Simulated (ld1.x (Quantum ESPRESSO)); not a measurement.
Cutoff test, At, TM

ld1.x (Quantum ESPRESSO) 7.5 input, shortened:

```
&input
   title='At', zed=85., rel=2, dft='REVPBE', iswitch=3,
   config='[Xe] 4f14 5d10 6s2 6p5 6d-2', rel_dist='average'
 /
 &inputp
   pseudotype=2, tm=.true., lloc=-1, rcloc=2.35,
   nlcc=.false.
 /
3
6S  1  0   2.00   0.00  1.80  1.80  0.0
6P  2  1   5.00   0.00  2.30  2.30  0.0
6D  3  2  -2.00   0.30  2.35  2.35  0.0
 &test
   configts(1)='6s2 6p5'
 /
```

Open shells are filled in proportion to 2j + 1 (rel_dist='average').

The pseudo-atom Hamiltonian at the reference potential is diagonalised in spherical Bessel functions j_l(qr) that vanish at 20 bohr, with q² up to the cutoff. All-electron valence levels (Ry): 6s -1.4091, 6p1/2 -0.6466, 6p3/2 -0.4292.

Problem. How do the lowest levels (Ry) of each channel move with the cutoff, and are there ghosts?

Solution.

| cutoff (Ry) | s #1 | p1/2 #1 | p1/2 #2 | p3/2 #1 | p3/2 #2 | d3/2 #1 | d3/2 #2 | d5/2 #1 | f #1 | Σ f·Δε (mRy) |
| --- | --- | --- | --- | --- | --- | --- | --- | --- | --- | --- |
| 8 | -1.3301 | -0.6245 | 0.0124 | -0.4154 | 0.0211 | 0.0521 | 0.1277 | 0.0533 | 0.1102 | 246.8 |
| 15 | -1.3959 | -0.6447 | 0.0118 | -0.4292 | 0.0206 | 0.0520 | 0.1274 | 0.0531 | 0.1102 | 35.7 |
| 25 | -1.4011 | -0.6467 | 0.0117 | -0.4297 | 0.0205 | 0.0515 | 0.1259 | 0.0523 | 0.1102 | 20.2 |
| 35 | -1.4087 | -0.6474 | 0.0117 | -0.4301 | 0.0205 | 0.0514 | 0.1257 | 0.0522 | 0.1102 | 2.6 |
| 50 | -1.4094 | -0.6475 | 0.0117 | -0.4301 | 0.0205 | 0.0514 | 0.1257 | 0.0522 | 0.1102 | 1.1 |
| 70 | -1.4098 | -0.6475 | 0.0117 | -0.4301 | 0.0205 | 0.0514 | 0.1257 | 0.0522 | 0.1102 | 0.1 |
| 400 | -1.4099 | -0.6475 | 0.0117 | -0.4301 | 0.0205 | 0.0514 | 0.1257 | 0.0522 | 0.1102 | 0.0 |

Result: no extra level below or beside the all-electron valence levels (s, p1/2, p3/2, d3/2, d5/2, f tested); 10 mRy is reached at 30 Ry and 1 mRy at 55 Ry.

The calculation behind this took 3.8 s on one thread (processor not recorded).
